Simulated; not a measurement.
The numbers below are computed, except where a source is named.
Fractional charge and spin in the 7s shell of mendelevium: the spin-up occupation runs from 0 to 1 and the spin-down occupation from 0 to 1; the fullest corner is Md, [Rn] 5f(up 6.5, down 6.5) 7s(up 1, down 1). Level of theory: scalar-relativistic Kohn-Sham, PBE, spin-polarised, spherical densities, finite nucleus; Fermi nuclear charge, rms radius of each element as measured or else 0.836 A^(1/3) + 0.57 fm (a radial shooting solver on a logarithmic mesh with Libxc functionals). Energy (eV) above the fullest corner. The planes named below are the two flat planes that join the four corners, with an edge along up + down = one added electron.

down \ up       0    0.25     0.5   0.75      1
0          19.541  15.741  12.324  9.283  6.608
0.25       15.741  12.376   9.379  6.746  4.466
0.5        12.324   9.379   6.790  4.553  2.656
0.75        9.283   6.746   4.553  2.698  1.171
1           6.608   4.466   2.656  1.171  0.000

Corners above the fullest one (they belong to Md+ and the next ion): (up 1, down 0) 6.608 eV, (up 0, down 1) 6.608 eV, (up 0, down 0) 19.541 eV. With half an added electron in each spin the energy lies 0.183 eV from the planes, and with half an added electron in spin up alone -0.751 eV. The planes are only a guide here: the flat-plane condition holds for ground states with one frontier orbital, while other shells are open and held unpolarised.

Run times: 15 timed runs behind this needed 0.46 to 0.49 s of wall time each (median 0.48 s), on one thread (processor not recorded).
